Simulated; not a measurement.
All-electron atom: Sg+ in [Rn] 5f14 6d3 7s2. Method: scalar-relativistic Kohn-Sham, Slater X-alpha with alpha = 0.934, spin-polarised, spherical densities, finite nucleus; open shells are filled with parallel spins first (spin-orbit coupling, left out, can overturn this in heavy ions); Fermi nuclear charge, rms radius 5.97 fm (estimated from 0.836 A^(1/3) + 0.57 fm); computed with a radial shooting solver on a logarithmic mesh with Libxc functionals.

Radial electron density D(r) = 4 pi r^2 rho(r):

| r (bohr) | D(r) (e/bohr) | spin D(r) |
|---|---|---|
| 0.001036 | 50.62 | -0.00000885 |
| 0.001416 | 69.55 | -0.0000150 |
| 0.001934 | 92.50 | -0.0000275 |
| 0.002642 | 117.9 | -0.0000552 |
| 0.003609 | 141.9 | -0.000119 |
| 0.004931 | 158.5 | -0.000266 |
| 0.006736 | 161.9 | -0.000585 |
| 0.009203 | 151.5 | -0.00120 |
| 0.01257 | 139.3 | -0.00208 |
| 0.01718 | 147.7 | -0.00240 |
| 0.02346 | 185.1 | 0.00109 |
| 0.03206 | 217.7 | 0.0157 |
| 0.04379 | 201.1 | 0.0480 |
| 0.05983 | 173.4 | 0.0835 |
| 0.08174 | 202.6 | 0.0691 |
| 0.1117 | 206.7 | -0.00984 |
| 0.1525 | 149.2 | -0.00354 |
| 0.2084 | 160.8 | 0.117 |
| 0.2847 | 139.2 | 0.0402 |
| 0.389 | 70.25 | 0.0676 |
| 0.5314 | 64.94 | 0.270 |
| 0.726 | 49.41 | -0.0834 |
| 0.9918 | 26.83 | 0.302 |
| 1.355 | 13.32 | 1.63 |
| 1.851 | 5.526 | 1.91 |
| 2.529 | 2.329 | 1.01 |
| 3.455 | 0.7664 | 0.231 |
| 4.72 | 0.1179 | 0.0120 |
| 6.448 | 0.006140 | -0.000741 |

D(r) has 5 maxima, at r = 0.00617, 0.0339, 0.0975, 0.231, 0.536 bohr, and minima at 0.0135, 0.0603, 0.168, 0.453 bohr, inside which lie 1.79, 10.64, 30.37, 63.10 electrons.

The run behind this needed 0.29 s on one thread (processor not recorded).
